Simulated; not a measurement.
`C=C[SiH2][SnH3]` + HCl → `[Cl][SnH3]` + `C=C[SiH3]`  (cleavage of the Sn–Si bond)

Calculated with an electronic-structure code (gas phase, PBE0-D4/def2-TZVP geometries, no zero-point term in ΔE). CCSD(T)/CBS adds triple-zeta CCSD(T) − MP2 to the extrapolated MP2 energy (def2 sets, frozen cores). This one scheme is used for every species. Functionals use def2-TZVPP. B3LYP here is the variant with VWN-RPA as its local correlation; programs differ in this. def2 core potentials past Kr. For Sn outer-core shells are correlated without core-valence functions, which leaves a few kJ/mol of doubt a bond. Each species was taken in one conformer, which may not be the lowest.

```
             level  ΔE (kJ/mol)  difference from CCSD(T)/CBS
         r2SCAN-D4        -62.0                         -0.8
           PBE0-D4        -54.8                          6.4
             B3LYP        -69.7                         -8.5
     HF/def2-TZVPP        -92.1                        -30.9
SCS-MP2/def2-TZVPP        -66.9                         -5.7
   CCSD/def2-TZVPP        -61.6                         -0.4
CCSD(T)/def2-TZVPP        -58.6                          2.6
    MP2/def2-QZVPP        -62.1                         -0.9
SCS-MP2/def2-QZVPP        -69.0                         -7.8
     MP2/CBS(def2)        -62.7                         -1.5
       CCSD(T)/CBS        -61.2                            0
```

Largest T1 diagnostic among the species: 0.013.

The D4 term adds +6.0 kJ/mol with B3LYP and +3.7 kJ/mol with PBE0; it sums over pairs of atoms, weighted by their polarisabilities, and B3LYP, whose exchange is more repulsive, gets the larger term. In def2-TZVPP, CCSD(T) changes the Hartree–Fock value by +33.5 kJ/mol (the triples alone add +3.0 kJ/mol) and MP2 changes it by +32.0 kJ/mol.

CCSD(T)/CBS has its own doubt, a few kJ/mol and more with outer-core shells, so smaller differences from it don't rank the levels.

Wall times of runs on species here (2 to 12 atoms): CCSD(T)/def2-QZVPP single point, 0.95 s on 2 threads; PBE0-D4/def2-TZVPP single point (4 runs), 0.2 to 2.3 s each on 2 to 4 threads; r2SCAN-D4/def2-TZVPP single point (4 runs), 0.6 to 2.8 s each on 2 to 4 threads; MP2/def2-QZVPP single point (3 runs), 4.4 to 17 s each on 2 to 4 threads; CCSD(T)/def2-TZVPP single point (4 runs), 0.25 to 64 s each on 2 to 4 threads; PBE0-D4/def2-TZVP vibrational analysis (3 runs), 1.5 to 65 s each on 2 threads. The processor was Intel Xeon 6975P-C (where recorded). Some hosts were shared with other jobs. The program was a development build.
